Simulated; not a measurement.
Values are calculated unless marked as measured or tabulated.
All-electron atom: Th4+ in [Xe] 4f14 5d9 6s2 6p6 7p1 (not the ground configuration).

Level of theory: Dirac Kohn-Sham, BLYP, spin-unpolarised, spherical densities, finite nucleus; open shells fill j = l - 1/2 first; Fermi nuclear charge, rms radius 5.7848 fm (a radial shooting solver on a logarithmic mesh with Libxc functionals).

Energy parts (eV):
| part | energy |
|---|---|
| total | -721572.64 |
| kinetic | 872663.53 |
| electron-nucleus | -1847873.50 |
| Hartree | 266123.03 |
| exchange-correlation | -12485.70 |

Orbitals (lengths in bohr, moments of r in powers of bohr; r(90%) holds 90 % of the orbital's charge):
| orbital | occ. | eigenvalue (eV) | r(90%) | small-component weight |
|---|---|---|---|---|
| 1s1/2 | 2 | -109721.1 | 0.0261 | 1.21e-01 |
| 2s1/2 | 2 | -20365.27 | 0.0924 | 2.84e-02 |
| 2p1/2 | 2 | -19644.12 | 0.0801 | 2.85e-02 |
| 2p3/2 | 4 | -16210.75 | 0.0933 | 2.43e-02 |
| 3s1/2 | 2 | -5138.613 | 0.225 | 9.71e-03 |
| 3p1/2 | 2 | -4806.834 | 0.216 | 9.67e-03 |
| 3p3/2 | 4 | -4020.471 | 0.241 | 8.44e-03 |
| 3d3/2 | 4 | -3483.731 | 0.216 | 8.33e-03 |
| 3d5/2 | 6 | -3322.307 | 0.223 | 8.02e-03 |
| 4s1/2 | 2 | -1326.491 | 0.475 | 3.49e-03 |
| 4p1/2 | 2 | -1177.274 | 0.479 | 3.39e-03 |
| 4p3/2 | 4 | -974.5120 | 0.529 | 2.92e-03 |
| 4d3/2 | 4 | -733.6903 | 0.540 | 2.71e-03 |
| 4d5/2 | 6 | -696.1683 | 0.556 | 2.59e-03 |
| 4f5/2 | 6 | -380.2404 | 0.572 | 2.25e-03 |
| 4f7/2 | 8 | -370.6670 | 0.580 | 2.20e-03 |
| 5s1/2 | 2 | -327.2911 | 0.983 | 1.10e-03 |
| 5p1/2 | 2 | -270.1224 | 1.03 | 1.01e-03 |
| 5p3/2 | 4 | -223.0507 | 1.14 | 8.54e-04 |
| 5d3/2 | 4 | -138.5918 | 1.31 | 6.74e-04 |
| 5d5/2 | 5 | -131.5322 | 1.35 | 6.41e-04 |
| 6s1/2 | 2 | -85.0327 | 2.09 | 2.94e-04 |
| 6p1/2 | 2 | -67.4200 | 2.31 | 2.46e-04 |
| 6p3/2 | 4 | -58.1483 | 2.56 | 2.04e-04 |
| 6d3/2 | 0 | -35.8391 | 3.30 | 1.28e-04 |
| 6d5/2 | 0 | -34.7777 | 3.39 | 1.22e-04 |
| 7s1/2 | 0 | -31.9431 | 4.26 | 8.28e-05 |
| 7p1/2 | 1 | -26.6201 | 4.76 | 6.88e-05 |
| 7p3/2 | 0 | -24.3464 | 5.14 | 6.08e-05 |

The highest occupied level is 7p1/2 at -26.620 eV. The configuration is held as typed, so some empty levels lie below it. The density falls to 0.001 e/bohr^3 at r = 4.36 bohr.

Time and hardware: the run behind this took 0.17 s on one thread (processor not recorded).
